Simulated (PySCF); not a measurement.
Gas-phase equilibrium of 1 mol NH₃, 49 mol H₂ at 1600 K and 0.00100 bar, among 8 species (NH, N₂, H, H₂, N₂H₂, N, NH₃, NH₂). Only gases are allowed; each row takes one source of thermochemistry for all species, and Cantera finds the minimum.

Computed with PySCF and rigid-rotor harmonic-oscillator thermochemistry at 1 bar. 'Table' is the NASA 1993 thermochemical table (part measured, part estimated). † marks an energy on the PBE0/def2-TZVP geometry and frequencies; other levels use their own. 6-31G* has spherical d functions here. Open shells (unrestricted) among the columns below: NH (multiplicity 3), H (multiplicity 2), N (multiplicity 4); the rest are closed-shell singlets. The harmonic model lacks anharmonicity and excited electronic states, which grow with temperature; levels with a mode under 35 cm⁻¹ are left out. The table's entry may be an old estimate for NH (not checked at source).

Molecules larger than those listed are left out. Table species left out: N2H4.

Mole fractions:

| thermochemistry | x H₂ | x H | x N₂ | x N | x NH | x NH₃ |
|---|---|---|---|---|---|---|
| table | 0.99 | 0.0017 | 0.0098 | 2.1e-12 | 2.4e-12 | 4.5e-9 |
| HF/6-31G* | 0.85 | 0.14 | 0.0089 | 0.00036 | 3.1e-7 | 3.5e-10 |
| M06-2X/def2-TZVP† | 0.99 | 0.0023 | 0.0098 | 2.8e-12 | 2.8e-12 | 2.7e-9 |
| PBE0/def2-QZVP† | 0.99 | 0.0040 | 0.0098 | 3.6e-12 | 1.5e-11 | 2.8e-8 |
| PBE0/def2-SVP† | 0.98 | 0.0056 | 0.0098 | 4.4e-12 | 1.3e-11 | 1.5e-8 |
| LDA/def2-TZVP† | 0.99 | 0.0010 | 0.0098 | <1e-12 | <1e-12 | 1.7e-7 |
| ωB97M-V/def2-TZVP† | 0.99 | 0.0022 | 0.0098 | 1.7e-12 | 2.9e-12 | 4.1e-9 |
The most sensitive of these is N: it spans a factor of 10^8.6 over these rows; at this temperature one factor of ten is RT ln 10 = 31 kJ/mol.
